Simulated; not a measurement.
The iodine ion I30+, 23 electrons, occupied as [Ar] 3d5. All-electron calculation, Dirac Kohn-Sham, PBEsol, spin-unpolarised, spherical densities, finite nucleus; open shells fill j = l - 1/2 first; Fermi nuclear charge, rms radius 4.75 fm. Program: a radial shooting solver on a logarithmic mesh with Libxc functionals.

Unscreened Slater integrals over Kohn-Sham orbitals (cm^-1). Large and small components are both included. Empty in this configuration: 4s1/2.

\begin{tabular}{lr}
integral & value \\ \hline
F0(3d5/2,3d5/2) & 753160 \\
F2(3d5/2,3d5/2) & 385860 \\
F4(3d5/2,3d5/2) & 248740 \\
F0(3d5/2,3d3/2) & 757380 \\
F2(3d5/2,3d3/2) & 387250 \\
G2(3d5/2,3d3/2) & 384030 \\
G4(3d5/2,3d3/2) & 247500 \\
F0(3d5/2,3p3/2) & 700450 \\
F2(3d5/2,3p3/2) & 337350 \\
G1(3d5/2,3p3/2) & 364520 \\
G3(3d5/2,3p3/2) & 242020 \\
F0(3d5/2,3p1/2) & 713970 \\
G3(3d5/2,3p1/2) & 252410 \\
F0(3d5/2,4s1/2) & 418880 \\
G2(3d5/2,4s1/2) & 39721 \\
F0(3d3/2,3d3/2) & 761710 \\
F2(3d3/2,3d3/2) & 388750 \\
F0(3d3/2,3p3/2) & 703720 \\
F2(3d3/2,3p3/2) & 336930 \\
G1(3d3/2,3p3/2) & 361580 \\
G3(3d3/2,3p3/2) & 240050 \\
F0(3d3/2,3p1/2) & 717470 \\
G1(3d3/2,3p1/2) & 383830 \\
F0(3d3/2,4s1/2) & 419730 \\
G2(3d3/2,4s1/2) & 39513 \\
F0(3p3/2,3p3/2) & 669130 \\
F2(3p3/2,3p3/2) & 336580 \\
F0(3p3/2,3p1/2) & 680150 \\
G2(3p3/2,3p1/2) & 339010 \\
F0(3p3/2,4s1/2) & 410840 \\
G1(3p3/2,4s1/2) & 42182 \\
F0(3p1/2,3p1/2) & 691970 \\
F0(3p1/2,4s1/2) & 413520 \\
G1(3p1/2,4s1/2) & 42543 \\
F0(4s1/2,4s1/2) & 333750 \\
\end{tabular}

Cost: the run behind this took 0.07 s of wall time on one thread (processor not recorded).
